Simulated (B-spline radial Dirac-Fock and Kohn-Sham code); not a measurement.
# Compton profile of Hs⁸⁴⁺

System: Hs⁸⁴⁺, [Ar] 3d6 (predicted ground configuration).

The run's input, task.json:

```json
{"items": [{
  "Z": 108,
  "q": 84,
  "cfg": [[1, 0, 2], [2, 0, 2], [2, 1, 6], [3, 0, 2], [3, 1, 6], [3, 2, 6]],
  "A": 269,
  "rrms": 5.9666,
  "do": ["scatter"],
  "s": [0.0, 0.05, 0.1, 0.15, 0.2, 0.25, 0.3, 0.35, 0.4, 0.45, 0.5, 0.6, 0.7, 0.8, 0.9, 1.0, 1.1, 1.2, 1.4, 1.6, 1.8, 2.0, 2.5, 3.0, 3.5, 4.0, 5.0, 6.0],
  "pz": [0, 0.1, 0.15, 0.21, 0.3, 0.44, 0.64, 0.93, 1.3, 2.0, 2.8, 4.1, 6.0, 8.7, 13.0, 18.0, 26.0, 38.0, 55.0, 80.0, 120.0],
  "hv_scatter": [1000, 2000, 5000, 17479.3, 50000, 100000, 200000, 1000000]
}]}
```

Launch: `python xray_run.py task.json out`

Calculated with a B-spline atomic structure program, using the impulse approximation on relativistic Hartree-Fock (Dirac-Fock) wave functions, averaged over the configuration. pz is in atomic units of momentum; subshell profiles are per electron, for a selection of subshells; open shells are spread over both j values by their weights.

| pz | J total | J 2p1/2 | J 3p1/2 | J 3d3/2 | J 3d5/2 |
| --- | --- | --- | --- | --- | --- |
| 0 | 0.4888 | 0.00953 | 0.0251 | 0.0186 | 0.0194 |
| 1.3 | 0.4873 | 0.00953 | 0.0251 | 0.0186 | 0.0194 |
| 2 | 0.4853 | 0.00953 | 0.0251 | 0.0186 | 0.0194 |
| 2.8 | 0.4819 | 0.00953 | 0.0251 | 0.0186 | 0.0194 |
| 4.1 | 0.4738 | 0.00953 | 0.0250 | 0.0186 | 0.0194 |
| 6 | 0.4563 | 0.00953 | 0.0246 | 0.0186 | 0.0194 |
| 8.7 | 0.4203 | 0.00950 | 0.0231 | 0.0184 | 0.0192 |
| 13 | 0.3444 | 0.00940 | 0.0185 | 0.0175 | 0.0181 |
| 18 | 0.2532 | 0.00911 | 0.0114 | 0.0147 | 0.0148 |
| 26 | 0.1496 | 0.00820 | 0.00352 | 0.00852 | 0.00811 |
| 38 | 0.07486 | 0.00613 | 0.000973 | 0.00262 | 0.00225 |
| 55 | 0.03241 | 0.00340 | 0.000856 | 0.000436 | 0.000325 |
| 80 | 0.01259 | 0.00128 | 0.000409 | 4.27e-05 | 2.60e-05 |
| 120 | 0.004474 | 0.000315 | 0.000103 | 2.54e-06 | 1.13e-06 |

J(0) = 0.4888. The 3p3/2 subshell gives the largest part, 24 %.

Mean momentum ⟨p⟩ by subshell (a.u.): 1s1/2 159, 2s1/2 56.4, 2p1/2 72.0, 2p3/2 50.4, 3s1/2 27.9, 3p1/2 32.9, 3p3/2 26.7, 3d3/2 31.7, 3d5/2 30.1.
